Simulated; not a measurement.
U3+, 89 electrons, occupied as [Hg] 5f3 6p5 7p1 (not the ground configuration).

Method: Dirac Kohn-Sham, LDA (Slater exchange, Perdew-Wang correlation), spin-unpolarised, spherical densities, point nucleus; open shells fill j = l - 1/2 first; computed with a radial shooting solver on a logarithmic mesh with Libxc functionals.

Energy parts (eV):
| part | energy |
|---|---|
| total | -763727.24 |
| kinetic | 937050.36 |
| electron-nucleus | -1970668.72 |
| Hartree | 282505.32 |
| exchange-correlation | -12614.21 |

Orbitals (lengths in bohr, moments of r in powers of bohr; r(max) is where P^2 peaks):
| orbital | occ. | eigenvalue (eV) | r(max) |
|---|---|---|---|
| 1s1/2 | 2 | -115777.5 | 0.008117 |
| 2s1/2 | 2 | -21645.68 | 0.04855 |
| 2p1/2 | 2 | -20873.56 | 0.03464 |
| 2p3/2 | 4 | -17047.65 | 0.04359 |
| 3s1/2 | 2 | -5483.719 | 0.1370 |
| 3p1/2 | 2 | -5133.074 | 0.1269 |
| 3p3/2 | 4 | -4251.636 | 0.1446 |
| 3d3/2 | 4 | -3696.383 | 0.1112 |
| 3d5/2 | 6 | -3517.522 | 0.1159 |
| 4s1/2 | 2 | -1416.639 | 0.3050 |
| 4p1/2 | 2 | -1258.901 | 0.3009 |
| 4p3/2 | 4 | -1028.843 | 0.3356 |
| 4d3/2 | 4 | -777.6137 | 0.3233 |
| 4d5/2 | 6 | -735.3205 | 0.3332 |
| 4f5/2 | 6 | -404.8496 | 0.2831 |
| 4f7/2 | 8 | -393.8310 | 0.2875 |
| 5s1/2 | 2 | -336.2854 | 0.6337 |
| 5p1/2 | 2 | -274.9970 | 0.6521 |
| 5p3/2 | 4 | -220.2520 | 0.7246 |
| 5d3/2 | 4 | -130.7383 | 0.7841 |
| 5d5/2 | 6 | -122.6368 | 0.8081 |
| 5f5/2 | 3 | -30.6097 | 1.048 |
| 5f7/2 | 0 | -29.6966 | 1.068 |
| 6s1/2 | 2 | -74.8324 | 1.346 |
| 6p1/2 | 2 | -56.7349 | 1.463 |
| 6p3/2 | 3 | -47.1428 | 1.647 |
| 6d3/2 | 0 | -25.8632 | 2.111 |
| 6d5/2 | 0 | -24.9415 | 2.183 |
| 7s1/2 | 0 | -24.2626 | 2.993 |
| 7p1/2 | 1 | -19.4647 | 3.409 |
| 7p3/2 | 0 | -17.5012 | 3.776 |

The highest occupied level is 7p1/2 at -19.465 eV. The configuration is held as typed, so some empty levels lie below it. Summed over all electrons, <r^2> = 61.67 bohr^2, which gives a Langevin (diamagnetic) susceptibility term of -48.8 x 10^-6 cm^3/mol. The density falls to 0.001 e/bohr^3 at r = 4.48 bohr.

Timing: the calculation behind this took 0.31 s of wall time on one thread (processor not recorded).
